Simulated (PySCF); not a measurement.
**Static response to an electric field**

C3H8N2Si.
Cartesian coordinates in Å at the GFN2-xTB level; atoms count from 1:
```
atom  x, y, z in Å
C1    -2.936   -0.236   -0.206
C2    -1.666    0.094    0.003
C3    -0.773   -0.704    0.828
N4     0.433   -0.469    1.088
Si5    1.601    0.734    0.688
N6     3.039   -0.018    0.097
H7    -3.592    0.360   -0.818
H8    -3.365   -1.123    0.232
H9    -1.234    0.983   -0.435
H10   -1.222   -1.603    1.263
H11    1.910    1.335    1.982
H12    1.277    1.720   -0.348
H13    3.022   -0.410   -0.831
H14    3.506   -0.663    0.715
```

Level: wB97X-D/def2-SVPD (PySCF), static field, nuclei fixed, core orbitals frozen in the response. The polarisability tensor in these axes (au):

```
x   119.40   9.87   9.57
y     9.87  67.98  -2.65
z     9.57  -2.65  63.91
```

Task: Give the principal values, the mean and the anisotropy Δα = √{½[(α1 − α2)² + (α2 − α3)² + (α1 − α3)²]}.

Result: Principal values 59.69, 69.01 and 122.59 au; mean 83.76 au = 12.41 Å³ = 13.81 × 10⁻⁴⁰ C²·m²/J; Δα = 58.80 au (70 % of the mean).

Task: What is the dipole moment, and where does it point?

Result: (-2.09, -0.77, -1.15) D, 2.51 D in size, pointing from the negative to the positive side. Measured along this direction, the outermost atoms are H14 at the negative end and H7 at the positive end.

Task: Refractivity n − 1 of an ideal gas of it at 273.15 K and 1 atm, from the electronic α?

Result: N = p/kT = 2.6868 × 10¹⁹ cm⁻³, so n − 1 = 2π × N × 12.41 × 10⁻²⁴ cm³ = 2095 × 10⁻⁶ at long wavelengths.

Task: Estimate the molar refractivity from the static electronic polarisability.

Result: Lorentz–Lorenz: R = (4π/3)N_A α = 2.5225 cm³/(mol·Å³) × 12.41 Å³ = 31.3 cm³/mol, in the limit of long wavelengths.

Task: Sum over states: ᾱ = Σ f/ω², ω in Eh. What share falls to these 8 lowest TDDFT singlets (eV, f)? 3.66, 0.0009; 5.87, 0.4149; 6.24, 0.3621; 6.47, 0.0026; 7.01, 0.0168; 7.08, 0.0062; 7.47, 0.0275; 7.58, 0.0135.

Result: They add up to 16.78 au, 20.0 % of the 83.76 au; the largest single term is 8.92 au, from the state at 5.87 eV. Terms in order: 0.05, 8.92, 6.88, 0.05, 0.25, 0.09, 0.36, 0.17 au. Higher excitations give the rest. The strengths listed sum to 0.845.

Task: Give the eigenvalues of the traceless quadrupole moment Θ = ½Σq(3rr − r²1), origin at the centre of nuclear charge.

Result: -4.20, -2.34, 6.54 D·Å. The values depend on the origin, since the dipole doesn't vanish. The electronic extent ⟨r²⟩ about the same centre is 1037 bohr², a root-mean-square distance of 2.32 Å for the 54 electrons.

Task: Rayleigh depolarisation ratio (linearly polarised light, static tensor)?

Result: ρ = 3Δα²/(45ᾱ² + 4Δα²) = 10372.9/(315744 + 13830.5) = 0.0315.

The structure is a single GFN2-xTB conformer in the gas phase; no vibrational or solvent corrections.

wB97X-D is run here without its empirical dispersion term; that term would change no orbital, density or response property at a fixed geometry.

Timing: the TDDFT wB97X-D/def2-SVPD run behind this (14 atoms in its input) took 53 s on one thread of Arm Neoverse N1, with a peak memory of 0.77 GiB. The host was shared with other jobs.
